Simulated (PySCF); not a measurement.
C₃H₉NSi, SMILES C/N=C/[SiH2]C.

Geometry: r2SCAN-D4/def2-SVP. The structure was generated by enumeration; whether it is a known compound was not checked. One conformer was computed; it need not be the lowest.

Vertical ionisation energy (IE) and electron affinity (EA) in eV. Rows of orbital energies are one-electron estimates. Where ΔSCF, EOM or ADC give a negative EA the extra electron is unbound and the value depends on the basis.

```tsv
level	IE	EA
−ε(HOMO), −ε(LUMO), r2SCAN/def2-TZVP (PySCF)	5.96	1.60
−ε(HOMO), −ε(LUMO), PBE/def2-TZVP (PySCF)	(withheld)	(withheld)
```

### Question
Some entries are withheld; supply them. (The exact figures need the calculation; the answer reports its results.)

### Answer

- −ε(HOMO), −ε(LUMO), PBE/def2-TZVP (PySCF), IE: 5.68
- −ε(HOMO), −ε(LUMO), PBE/def2-TZVP (PySCF), EA: 1.78
